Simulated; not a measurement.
Isolated molecules relaxed with PBE0-D4/def2-TZVP; ΔE leaves out vibrations. CCSD(T)/CBS adds triple-zeta CCSD(T) − MP2 to the extrapolated MP2 energy (def2 sets, frozen cores). This one scheme is used for every species. Functionals use def2-TZVPP. B3LYP here is the variant with VWN-RPA as its local correlation; programs differ in this. For Ge outer-core shells are correlated without core-valence functions, which leaves a few kJ/mol of doubt a bond. Scalar relativity is left out up to krypton. Each species was taken in one conformer, which may not be the lowest.

Reaction (formal exchange of groups at a C–N bond): `C=N[CH2][GeH3]` + `O=CO` → `O=C(O)[CH2][GeH3]` + `C=N`

| level | ΔE (kJ/mol) | difference from CCSD(T)/CBS |
| --- | --- | --- |
| PBE-D4 | -42.0 | 8.8 |
| r2SCAN-D4 | -48.7 | 2.1 |
| PBE0-D4 | -47.7 | 3.1 |
| B3LYP-D4 | -44.7 | 6.1 |
| ωB97X-V | -50.4 | 0.4 |
| ωB97M-V | -51.5 | -0.7 |
| B2PLYP | -46.0 | 4.8 |
| PBE | -41.5 | 9.3 |
| r2SCAN | -48.6 | 2.2 |
| PBE0 | -47.3 | 3.5 |
| B3LYP | -43.9 | 6.9 |
| HF/def2-TZVPP | -54.3 | -3.5 |
| MP2/def2-TZVPP | -48.6 | 2.2 |
| SCS-MP2/def2-TZVPP | -47.8 | 3.0 |
| CCSD/def2-TZVPP | -51.2 | -0.4 |
| CCSD(T)/def2-TZVPP | -49.9 | 0.9 |
| HF/def2-QZVPP | -54.3 | -3.5 |
| MP2/def2-QZVPP | -49.1 | 1.7 |
| SCS-MP2/def2-QZVPP | -48.4 | 2.4 |
| HF/CBS(def2) | -54.3 | -3.5 |
| MP2/CBS(def2) | -49.5 | 1.3 |
| CCSD/CBS(def2) | -52.1 | -1.3 |
| CCSD(T)/CBS | -50.8 | 0 |

Largest T1 diagnostic among the species: 0.016.

In def2-TZVPP, CCSD(T) changes the Hartree–Fock value by +4.3 kJ/mol (the triples alone add +1.3 kJ/mol) and MP2 changes it by +5.7 kJ/mol. From PBE to PBE0 (25 % exact exchange), in def2-TZVPP and without D4, ΔE moves by −5.8 kJ/mol.

CCSD(T)/CBS has its own doubt, a few kJ/mol and more with outer-core shells, so smaller differences from it don't rank the levels.

Wall times of runs on species here (5 to 11 atoms): PBE-D4/def2-TZVPP single point (4 runs), 1.2 to 2.3 s each on 2 to 4 threads; B97M-V/def2-TZVPP single point (2 runs), 3.2 to 3.7 s each on 2 threads; PBE0-D4/def2-TZVP relaxation (4 runs), 8.5 to 52 s each on 2 to 4 threads; CCSD(T)/def2-QZVPP single point (2 runs), 21 s to 8 min each on 2 threads. They ran on various AMD EPYC and Arm Neoverse processors (where recorded). Some hosts were shared, so the times are rough. The program was a development build.
